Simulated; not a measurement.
Reactions of CH₄ClFGeO, SMILES `[CH3][Ge]([OH])([F])[Cl]`.

Calculated with an electronic-structure code (gas phase, PBE0-D4/def2-TZVP geometries, no zero-point term in ΔE). CCSD(T)/CBS is the MP2 limit (def2-TZVPP, def2-QZVPP) plus CCSD(T) − MP2 in def2-TZVPP, frozen cores. This one scheme is used for every species. For Ge outer-core shells are correlated without core-valence functions, which leaves a few kJ/mol of doubt a bond. Scalar relativity is left out up to krypton. One conformer a species, not always the lowest.

Question: Order these by ΔE at CCSD(T)/CBS, lowest first. (Best estimate.)
A. `[CH3][Ge]([OH])([F])[Cl]` + H–F → `[CH3][Ge]([OH])([F])[F]` + HCl
B. `[CH3][Ge]([OH])([F])[Cl]` + CH₃OH → `C[O][Ge]([CH3])([OH])[Cl]` + H–F
C. `[CH3][Ge]([OH])([F])[Cl]` + H₂ → `[CH3][GeH]([F])[Cl]` + H₂O
D. `[CH3][Ge]([OH])([F])[Cl]` + H₂O → `[OH][Ge]([OH])([F])[Cl]` + CH₄
E. `[CH3][Ge]([OH])([F])[Cl]` + CH₄ → `[CH3][Ge]([CH3])([F])[Cl]` + H₂O
F. `[CH3][Ge]([OH])([F])[Cl]` → `CCl` + `[OH][Ge][F]`
G. `[CH3][Ge]([OH])([F])[Cl]` + NH₃ → `[CH3][Ge]([NH2])([OH])[F]` + HCl

Answer: D (-27.2 kJ/mol), A (+6.8 kJ/mol), B (+20.7 kJ/mol), C (+29.2 kJ/mol), E (+47.4 kJ/mol), G (+62.1 kJ/mol), F (+187.9 kJ/mol).

Largest T1 diagnostic: 0.015, for `[OH][Ge][F]`.

Wall times of runs on species here: PBE0-D4/def2-TZVP vibrational analysis (12 runs), 0.15 s to 1.7 min each. They ran on 2 to 4 threads of AMD EPYC 7R13 (where recorded), plus one NVIDIA H100 GPU for one of the runs. Some shared hosts and GPUs; development build.
